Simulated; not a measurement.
Pa86+, 5 electrons, occupied as [He] 2s2 2p1. All-electron calculation, scalar-relativistic Kohn-Sham, LDA (Slater exchange, VWN5 correlation), spin-polarised, spherical densities, finite nucleus; open shells are filled with parallel spins first (spin-orbit coupling, left out, can overturn this in heavy ions); Fermi nuclear charge, rms radius 5.6995 fm. Program: a radial shooting solver on a logarithmic mesh with Libxc functionals.

Unscreened Slater integrals over Kohn-Sham orbitals (eV). They are taken over the spin-up orbitals.

\begin{tabular}{lr}
integral & value \\ \hline
F0(2p,2p) & 478.33 \\
F2(2p,2p) & 225.78 \\
F0(2p,2s) & 452.25 \\
G1(2p,2s) & 261.23 \\
F0(2p,1s) & 652.82 \\
G1(2p,1s) & 127.26 \\
F0(2s,2s) & 436.83 \\
F0(2s,1s) & 624.67 \\
G0(2s,1s) & 68.774 \\
F0(1s,1s) & 1885.9 \\
\end{tabular}

Derived for the open shells (J is the average intra-shell exchange parameter used in DFT+U). 2p: J = F2/5 = 45.16 eV.

Run time: the calculation behind this took 0.06 s of wall time on one thread (processor not recorded).
